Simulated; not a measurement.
Reactions of `O[SiH](O)C[SiH](O)Cl`.

Isolated molecules relaxed with PBE0-D4/def2-TZVP; ΔE leaves out vibrations. CCSD(T)/CBS is the MP2 limit (def2-TZVPP, def2-QZVPP) plus CCSD(T) − MP2 in def2-TZVPP, frozen cores. This one scheme is used for every species. No spin–orbit coupling; open shells (•) take unrestricted orbitals. One conformer a species, not always the lowest.

**Question.** Order these by ΔE at CCSD(T)/CBS, lowest first. (Best estimate.)
A. `O[SiH](O)C[SiH](O)Cl` + `F[SiH2]F` → `O[SiH](O)[SiH](F)F` + `C[SiH](O)Cl`
B. `O[SiH](O)C[SiH](O)Cl` + `O[SiH](O)S` → `O[SiH](O)S[SiH](O)Cl` + `C[SiH](O)O`
C. `O[SiH](O)C[SiH](O)Cl` + CH₃OH → `CO[SiH](O)O` + `C[SiH](O)Cl`
D. `O[SiH](O)C[SiH](O)Cl` → `[CH2][SiH](O)Cl`• + `O[SiH]O`•
E. `O[SiH](O)C[SiH](O)Cl` + H–F → `O[SiH](Cl)CF` + `O[SiH2]O`
F. `O[SiH](O)C[SiH](O)Cl` + HCl → `O[SiH](O)C[SiH](Cl)Cl` + H₂O
G. `O[SiH](O)C[SiH](O)Cl` + `O[Si](O)(F)F` → `O[SiH](O)O[Si](O)(F)F` + `C[SiH](O)Cl`

**Answer.** G (-107.3 kJ/mol), C (-83.1 kJ/mol), B (-37.8 kJ/mol), F (+15.3 kJ/mol), A (+68.1 kJ/mol), E (+164.8 kJ/mol), D (+439.6 kJ/mol).

Largest T1 diagnostic: 0.015, for `O[SiH]O`•.

Wall-clock times of runs on species here (2 to 11 atoms): CCSD(T)/def2-QZVPP single point (5 runs), 0.75 to 87 s each; PBE0-D4/def2-TZVP vibrational analysis (13 runs), 0.8 s to 2.6 min each. They ran on 2 to 4 threads of various Arm Neoverse and Intel Xeon processors (where recorded). Some hosts were shared with other jobs. The program was a development build.
